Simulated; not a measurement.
Ra5+, 83 electrons, occupied as [Hg] 6p3 (the NIST ground configuration). Calculated with a radial shooting solver on a logarithmic mesh with Libxc functionals: scalar-relativistic Kohn-Sham, PBE, spin-polarised, spherical densities, point nucleus; open shells are filled with parallel spins first (spin-orbit coupling, left out, can overturn this in heavy ions).

X-ray form factor f0, the Fourier transform of the density (f0(0) = 83):

sin(theta)/lambda (1/angstrom),f0 (electrons)
0.05,82.271
0.1,80.213
0.15,77.161
0.2,73.531
0.25,69.698
0.3,65.920
0.4,58.991
0.5,53.010
0.6,47.854
0.8,39.592
1,33.362
1.25,27.264
1.5,22.496
2,16.528

Time and hardware: the run behind this took 0.36 s (wall time) on one thread (processor not recorded).
